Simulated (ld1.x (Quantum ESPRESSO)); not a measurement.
Building the PAW potential for Fr (Z = 87) (LDA (PZ), scalar-relativistic).

```json
{
 "Element": "francium",
 "Generator": "ld1.x (Quantum ESPRESSO) 7.5",
 "Type": "PAW",
 "Functional": "LDA (PZ)",
 "Relativity": "scalar-relativistic",
 "Frozen core": "[Xe] 4f14 5d10",
 "Valence charge": "9",
 "Reference configuration": "6s2 6p6 6d0 7s1 7p0",
 "Partial waves": "6s (bound): rcut 2.75, rcutus 3.10 bohr; 7s (bound): rcut 2.75, rcutus 3.10 bohr; 6p (bound): rcut 3.40, rcutus 4.10 bohr; 7p (bound, empty): rcut 3.40, rcutus 4.10 bohr; 6d (bound, empty): rcut 4.20, rcutus 4.75 bohr; 6d channel at 2.65 Ry: rcut 4.20, rcutus 4.75 bohr; 5f channel at 0.15 Ry: rcut 3.65, rcutus 4.60 bohr; 5f channel at 2.25 Ry: rcut 3.65, rcutus 4.60 bohr",
 "Local potential": "all-electron potential smoothed inside 2.90 bohr (lloc = -2)",
 "Core correction": "Bessel-smoothed model core inside 2.50 bohr",
 "Augmentation charge": "PSQ, inside the norm-conserving radii"
}
```

All-electron outer shells of the reference configuration (LDA (PZ), scalar-relativistic, ld1.x):

| shell | level (eV) | outermost node (bohr) | outermost maximum (bohr) |
| --- | --- | --- | --- |
| 5p | -143.56 | 0.44 | 0.79 |
| 5d | -57.70 | 0.47 | 0.91 |
| 6s | -28.70 | 0.88 | 1.58 |
| 6p | -12.34 | 1.01 | 1.93 |
| 7s | -2.34 | 2.12 | 4.52 |
| 7p | -0.65 | 2.80 | 6.83 |
| 6d | -0.31 | 1.29 | 4.36 |

(1) Is the overlap operator S = 1 + Σ q|β⟩⟨β| positive definite (Bessel basis up to 400 Ry)?

Results:

(1) No: its lowest eigenvalue is -0.246, in the p channel, so the generalised eigenproblem breaks down once the basis is large enough.

Its largest configuration-test error is +15 meV (6s2 6p6 6d0 7s0 7p1). Test run stopped at test 4 of 9 (negative rho).

The ghost test of this file was not conclusive. Its overlap operator is not positive definite in a basis up to 400 Ry (lowest eigenvalue p -0.25), so the file is unfit for use: the generalised eigenproblem breaks down once the basis is large enough, and its test numbers describe a broken file.

Timing: the run behind this needed 3.5 s (wall time) on one thread (processor not recorded).
